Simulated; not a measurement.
PBE against CCSD(T) for InCl. Each level is taken at its own relaxed geometries (where no basis is named, def2-TZVP with def2 ECPs; correlated levels with the program's default frozen cores; DFT functionals carry a dispersion term only where D3 is named).

The structure compared is the lowest at CCSD(T) among those that both levels reach and that pass the checks made (modes over 15 cm⁻¹, clear bonding, no singlet with degenerate open orbitals and, where defined, T1 under 0.022 for singlets or 0.03 for open shells and <S²> within 0.1 of the pure value). Its geometry at CCSD(T):

```xyz
2

In    -0.7417    -0.6335    -0.7061
Cl     0.7417     0.6335     0.7061
```
Charge 0, spin multiplicity 1.

```tsv
quantity	HF/STO-3G	PBE	r2SCAN	B3LYP (VWN5)	PBE0	CCSD(T)
mean Cl–In bond of the singlet (Å)	2.295	___	2.412	2.442	2.414	2.408
highest mode of the singlet (cm⁻¹)	363	___	315	300	312	321
```

Problem. Estimate the withheld PBE values from the levels shown.

Solution. 
- mean Cl–In bond of the singlet (Å), PBE: 2.436
- highest mode of the singlet (cm⁻¹), PBE: 300

PBE − CCSD(T): mean Cl–In bond of the singlet (Å) +0.028; highest mode of the singlet (cm⁻¹) -21.

Singlets are unrestricted at HF/STO-3G, PBE, r2SCAN, B3LYP (VWN5), PBE0, CCSD(T). CCSD(T) started from a stationary point reached with PBE0/def2-TZVP with def2 ECPs. Multiplicity 3 is left out (unconverged or unlike at the two levels, or too high above the lowest end found). Multiplicity 5 is left out (unconverged or unlike at the two levels, or too high above the lowest end found). 

CCSD(T) is a level with limits of its own, so these are differences from it and not errors. Differences are taken before rounding.
Spin–orbit coupling is left out, which matters for heavy atoms.
HF/STO-3G: All electrons are treated without relativity.
CCSD(T): Frozen orbitals beyond the core potentials: 9.
Bonds are judged by distance (1.2 times the sum of covalent radii, 1.32 for bridging hydrogen, 1.5 where pieces are held stiffly; atoms across a flat four-ring of two O, N, S or halogen bridges, and doubly bridged s-block atoms, are not joined).
